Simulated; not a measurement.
## Which isomer of BFH2OSi gives these data?

These gas-phase data were calculated for one isomer of BFH2OSi at B3LYP-D3(BJ)/def2-SVP (harmonic, unscaled wavenumbers; equilibrium rotational constants with average atomic masses):

```
rotational constants            : 35.77, 2.664, 2.537 GHz
all wavenumbers above 1500 cm⁻¹ : 2648, 1971
```

Candidates:

(1) `O=B[SiH2]F`, a singlet
(2) `BO[Si]F`, a singlet
(3) `FBO[SiH]`, a singlet

Problem. Assign the data to one candidate and say why.

Solution. Candidate (3). The band at 2648 cm⁻¹ lies where the B–H stretch is expected; (1) has no mode between 2350 and 2900 cm⁻¹. 1 mode lies between 2350 and 2900 cm⁻¹, one for each B–H bond, while (2) has 2.

The same quantities for all candidates:

```tsv
	rotational constants (GHz)	wavenumbers above 1500 cm⁻¹	E above the lowest, B3LYP-D3(BJ)/def2-SVP (kcal/mol)
(1)	17.55, 2.888, 2.556	2271, 2264, 2036	0.8
(2)	18.66, 3.725, 3.194	2638, 2542	0.0
(3)	35.77, 2.664, 2.537	2648, 1971	4.1
```

Each candidate is one conformer. Programs: an electronic-structure code.

Time and hardware: 6 timed runs behind this (inputs of 6 atoms) took 6 to 26 s of wall time each (median 19 s), on one thread of Intel Xeon 6975P-C (Granite Rapids). The hosts were shared, and the program was a development build.
